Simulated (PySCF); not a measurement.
## How methods differ on the ionisation energy of Rn⁵²⁺

Rn⁵²⁺ [Ar] 3d10 4s2 4p4 (3P) → Rn⁵³⁺ [Ar] 3d10 4s2 4p3 (4S), as a difference of total energies. Computed with PySCF 2.14 in an uncontracted even-tempered set (18 s from 6.6 bohr⁻², ratio 2.5; 14 p from 8.6 bohr⁻², ratio 2.5; 8 d from 15 bohr⁻², ratio 2.5; 4 f from 45 bohr⁻², ratio 2.7; 4 g from 67 bohr⁻², ratio 2.7), with scalar relativity by spin-free X2C-1e. Correlated levels: outer shells: [Ne] frozen; virtual orbitals above 40 to 60 times the deepest correlated orbital energy dropped. The calculations carry no spin-orbit coupling.

```tsv
method	ionisation energy (eV)
UHF	3134.2
MP2 (outer shells)	3135.8
SCS-MP2 (outer shells)	3135.8
CCSD (outer shells)	3135.8
CCSD(T) (outer shells)	3135.8
```

Spin-orbit coupling is strong in these open shells (close to jj coupling). The scalar numbers leave it out and a first-order estimate fails, so it can dominate the gap to the real levels.

Breit and QED terms and the two-electron picture change are absent.

For comparison: 3082 ± 4 eV (theoretical estimate listed by NIST; NIST Atomic Spectra Database, ionization energies).
